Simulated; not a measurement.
Results of a calculation; reference values are marked as such.
All-electron atom: Pa in [Hg] 5f2 6p4 6d1 7s2 7p2 (not the ground configuration).

Level of theory: Dirac Kohn-Sham, PBEsol, spin-unpolarised, spherical densities, finite nucleus; open shells fill j = l - 1/2 first; Fermi nuclear charge, rms radius 5.6995 fm (a radial shooting solver on a logarithmic mesh with Libxc functionals).

Energy parts (eV):
total: -742276.01
kinetic: 902520.17
electron-nucleus: -1909138.58
Hartree: 276905.57
exchange-correlation: -12563.18

Orbitals (lengths in bohr, moments of r in powers of bohr; <r^-3> diverges for s and p1/2; r(max) is where P^2 peaks):
| orbital | occ. | eigenvalue (eV) | r(max) | <1/r> | <r^4> | <r^-3> | small-component weight |
|---|---|---|---|---|---|---|---|
| 1s1/2 | 2 | -112601.5 | 0.008293 | 120.1 | 2.082e-07 | - | 1.24e-01 |
| 2s1/2 | 2 | -20951.28 | 0.04940 | 30.29 | 0.00002840 | - | 2.92e-02 |
| 2p1/2 | 2 | -20217.10 | 0.03533 | 30.28 | 0.00001626 | - | 2.93e-02 |
| 2p3/2 | 4 | -16593.97 | 0.04413 | 22.50 | 0.00003018 | 33940 | 2.49e-02 |
| 3s1/2 | 2 | -5274.225 | 0.1393 | 11.04 | 0.001011 | - | 1.00e-02 |
| 3p1/2 | 2 | -4935.839 | 0.1290 | 10.95 | 0.0008578 | - | 9.96e-03 |
| 3p3/2 | 4 | -4103.625 | 0.1465 | 8.901 | 0.001346 | 8377 | 8.66e-03 |
| 3d3/2 | 4 | -3557.521 | 0.1128 | 8.805 | 0.0008549 | 1489 | 8.55e-03 |
| 3d5/2 | 6 | -3387.580 | 0.1174 | 8.386 | 0.0009733 | 1153 | 8.23e-03 |
| 4s1/2 | 2 | -1339.178 | 0.3103 | 4.730 | 0.02068 | - | 3.61e-03 |
| 4p1/2 | 2 | -1186.416 | 0.3063 | 4.623 | 0.02109 | - | 3.51e-03 |
| 4p3/2 | 4 | -970.5979 | 0.3405 | 3.915 | 0.03187 | 2195 | 3.01e-03 |
| 4d3/2 | 4 | -724.4634 | 0.3284 | 3.735 | 0.03373 | 364.9 | 2.80e-03 |
| 4d5/2 | 6 | -684.6319 | 0.3383 | 3.587 | 0.03785 | 275.1 | 2.68e-03 |
| 4f5/2 | 6 | -361.3580 | 0.2886 | 3.315 | 0.04149 | 67.26 | 2.34e-03 |
| 4f7/2 | 8 | -351.0898 | 0.2929 | 3.260 | 0.04389 | 63.03 | 2.29e-03 |
| 5s1/2 | 2 | -301.0564 | 0.6475 | 2.089 | 0.3821 | - | 1.14e-03 |
| 5p1/2 | 2 | -242.1604 | 0.6669 | 1.978 | 0.4626 | - | 1.05e-03 |
| 5p3/2 | 4 | -191.8308 | 0.7390 | 1.717 | 0.7059 | 509.6 | 8.82e-04 |
| 5d3/2 | 4 | -105.2757 | 0.8027 | 1.493 | 1.228 | 69.27 | 6.93e-04 |
| 5d5/2 | 6 | -97.8465 | 0.8267 | 1.438 | 1.393 | 51.52 | 6.56e-04 |
| 6s1/2 | 2 | -52.8390 | 1.379 | 0.8920 | 8.753 | - | 2.86e-04 |
| 6p1/2 | 2 | -35.5090 | 1.500 | 0.7959 | 13.77 | - | 2.32e-04 |
| 6p3/2 | 2 | -26.6828 | 1.681 | 0.6924 | 22.51 | 87.27 | 1.85e-04 |
| 5f5/2 | 2 | -9.9342 | 1.091 | 0.9186 | 13.04 | 5.493 | 2.89e-04 |
| 5f7/2 | 0 | -9.1419 | 1.111 | 0.8975 | 14.54 | 5.034 | 2.77e-04 |
| 6d3/2 | 1 | -6.7883 | 2.205 | 0.4802 | 112.9 | 6.959 | 9.05e-05 |
| 7s1/2 | 2 | -6.7036 | 3.251 | 0.3474 | 325.9 | - | 4.99e-05 |
| 6d5/2 | 0 | -6.0576 | 2.294 | 0.4589 | 135.1 | 5.016 | 8.31e-05 |
| 7p1/2 | 2 | -3.2146 | 3.891 | 0.2806 | 795.1 | - | 3.23e-05 |
| 7p3/2 | 0 | -2.2131 | 4.432 | 0.2434 | 1408 | 9.744 | 2.48e-05 |

The highest occupied level is 7p1/2 at -3.215 eV. The configuration is held as typed, so some empty levels lie below it. The density falls to 0.001 e/bohr^3 at r = 5.78 bohr.

The run behind this took 0.24 s on one thread (processor not recorded).
